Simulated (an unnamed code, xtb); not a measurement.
One start, two levels: Ge2H10Si2 (intended: SMILES [GeH3][SiH2][SiH2][GeH3]), torsions set: Ge1-Si2-Si3-Ge4 = 180 deg, H5-Ge1-Si2-Si3 = -120 deg, Si2-Si3-Ge4-H12 = -120 deg.

```xyz
14

Ge     2.0925     1.3182    -1.4682
Si    -0.0159     0.4912    -1.0027
Si     0.0153    -0.4909     1.0006
Ge    -2.0932    -1.3178     1.4661
H      2.0132     2.8526    -1.6715
H      3.0392     0.9972    -0.2835
H      2.6318     0.6464    -2.7566
H     -0.3991    -0.4912    -2.0272
H     -0.9832     1.5984    -0.9885
H      0.3897     0.4973     2.0228
H      0.9883    -1.5930     0.9938
H     -2.6302    -0.6501     2.7575
H     -3.0437    -1.0073     0.2818
H     -2.0047    -2.8509     1.6759
```
Charge 0, spin multiplicity 1.

With GFN2-xTB (xtb 6.7.1) the first stationary point (probably a shallow saddle point (27i cm⁻¹, 27i cm⁻¹; another run reaches a lower structure with the same bonds); C2h, probably held by the symmetry of the start) lies 41.18 kJ/mol below the start; after following the imaginary mode down by a further 0.51 kJ/mol, the intended bonds are there; point group Ci.

What does PBE0/def2-TZVP, restricted in the unnamed code give from the same start?

The same connectivity: the first stationary point (saddle of order 2, 87i, 83i cm⁻¹; C2h, probably held by the symmetry of the start) lies 19.41 kJ/mol below the start; after following the imaginary mode down by a further 6.28 kJ/mol, the intended bonds are there; point group C2h.
Bond lengths (Å): Ge1–Si2 2.383, Ge1–H5 1.538, Ge1–H6 1.538, Ge1–H7 1.539, Si2–Si3 2.339, Si2–H8 1.490, Si2–H9 1.490, Si3–Ge4 2.383, Si3–H10 1.490, Si3–H11 1.490, Ge4–H12 1.539, Ge4–H13 1.538, Ge4–H14 1.538; angles (°): Si2–Ge1–H5 110.3, Si2–Ge1–H6 110.3, Si2–Ge1–H7 111.1, H5–Ge1–H6 108.3, H5–Ge1–H7 108.4, H6–Ge1–H7 108.4, Ge1–Si2–Si3 111.8, Ge1–Si2–H8 109.3, Ge1–Si2–H9 109.2, Si3–Si2–H8 109.3, Si3–Si2–H9 109.3, H8–Si2–H9 107.9, Si2–Si3–Ge4 111.8, Si2–Si3–H10 109.3 (the first ones only).  Bonds are judged by distance (1.2 times the sum of covalent radii, 1.32 for bridging hydrogen, 1.5 where pieces are held stiffly; atoms across a flat four-ring of two O, N, S or halogen bridges, and doubly bridged s-block atoms, are not joined).
